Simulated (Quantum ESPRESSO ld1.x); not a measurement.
Task: Species: Th I. Configuration: [Rn] 6d2 7s2 (the NIST ground configuration). All-electron calculation, scalar-relativistic Kohn-Sham, revPBE, spin-unpolarised, spherical densities, point nucleus. Program: ld1.x of Quantum ESPRESSO 7.5. Some entries of the table are withheld. Estimate them.

| orbital | occ. | eigenvalue (hartree) | <1/r> (bohr^-1) | <r^2> (bohr^2) |
|---|---|---|---|---|
| 1s | 2 | -4044.8593 | 118.3 | 0.0002779 |
| 2s | 2 | -750.0491 | 27.85 | 0.004166 |
| 2p | 6 | -627.2983 | 23.48 | 0.003689 |
| 3s | 2 | -187.9871 | (1) | 0.02669 |
| 3p | 6 | -153.7329 | 9.044 | 0.02843 |
| 3d | 10 | -123.1106 | 8.413 | 0.02364 |
| 4s | 2 | -47.2683 | 4.474 | 0.1240 |
| 4p | 6 | (2) | 3.953 | (3) |
| 4d | 10 | -24.4981 | 3.570 | 0.1581 |
| 4f | 14 | -12.1039 | 3.221 | 0.1610 |
| 5s | 2 | -10.4088 | 1.995 | 0.5431 |
| 5p | 6 | -7.0025 | 1.724 | 0.6909 |
| 5d | 10 | -3.3396 | 1.420 | 0.9790 |
| 6s | 2 | -1.6846 | 0.8564 | (4) |
| 6p | 6 | -0.8562 | 0.6876 | 3.961 |
| 7s | 2 | -0.1605 | 0.3087 | (5) |
| 6d | 2 | (6) | 0.4114 | 11.72 |

Result: 
(1) 3s <1/r> (bohr^-1): 10.28
(2) 4p eigenvalue (hartree): -36.0750
(3) 4p <r^2> (bohr^2): 0.1442
(4) 6s <r^2> (bohr^2): 2.628
(5) 7s <r^2> (bohr^2): 18.67
(6) 6d eigenvalue (hartree): -0.1120

Time and hardware: the run behind this took 0.89 s of wall time on one thread of Intel Xeon at 2.6 GHz. The host was shared with other jobs, which can slow a run.
